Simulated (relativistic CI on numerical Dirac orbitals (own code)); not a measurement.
## Slater and spin-orbit integrals, Lv XXVIII

Calculated at this level of theory: Dirac-Coulomb-Breit CI, KLI orbitals optimised for each configuration, model QED (radiative potential, 1s self-energy scaled to tabulated hydrogen-like ionisation energies up to Z = 110 and extrapolated), unscaled Slater integrals (own radial code, finite nucleus).

Slater integrals F^k, G^k are unscaled and averaged over j, outside the closed core [Xe] 4f14 5d10; ζ comes from projecting the Hamiltonian with its Breit term on Σ l·s of the shell.

- 5f⁸6s²6p: F^2(5f,5f) = 176920, F^4(5f,5f) = 120320, F^6(5f,5f) = 90582, ζ(5f) = 22505, F^2(5f,6p) = 112730, G^2(5f,6p) = 47244, G^4(5f,6p) = 40457, ζ(6p) = 530030 cm⁻¹; <r>(5f) = 0.5776, <r^2>(5f) = 0.3795, <r>(6p) = 0.8595, <r^2>(6p) = 0.8235 (bohr units).
- 5f¹⁰6s: F^2(5f,5f) = 175650, F^4(5f,5f) = 119420, F^6(5f,5f) = 89863, ζ(5f) = 21791, G^3(5f,6s) = 67240 cm⁻¹; <r>(5f) = 0.5822, <r^2>(5f) = 0.3855, <r>(6s) = 0.7625, <r^2>(6s) = 0.6447 (bohr units).
- 5f⁸6s²7s: F^2(5f,5f) = 177440, F^4(5f,5f) = 120730, F^6(5f,5f) = 90907, ζ(5f) = 22455, G^3(5f,7s) = 14159 cm⁻¹; <r>(5f) = 0.5761, <r^2>(5f) = 0.3774, <r>(7s) = 1.231, <r^2>(7s) = 1.675 (bohr units).

Averages of the first 4 configurations, taken without configuration mixing, which lowers the lowest level and can move excited configurations by several eV; other configurations of the list can lie among them:

| Configuration | Parity | States | Average energy above the lowest level (eV) |
| --- | --- | --- | --- |
| 5f⁸6s²6p | odd | 18018 | 98.5 |
| 5f¹⁰6s | even | 2002 | 26.5 |
| 5f⁸6s²7s | even | 6006 | 291.6 |
| 5f⁸6s²8s | even | 6006 | 443.7 |

Cost: the calculation behind this took 1.7 s of wall time on one thread (processor not recorded).
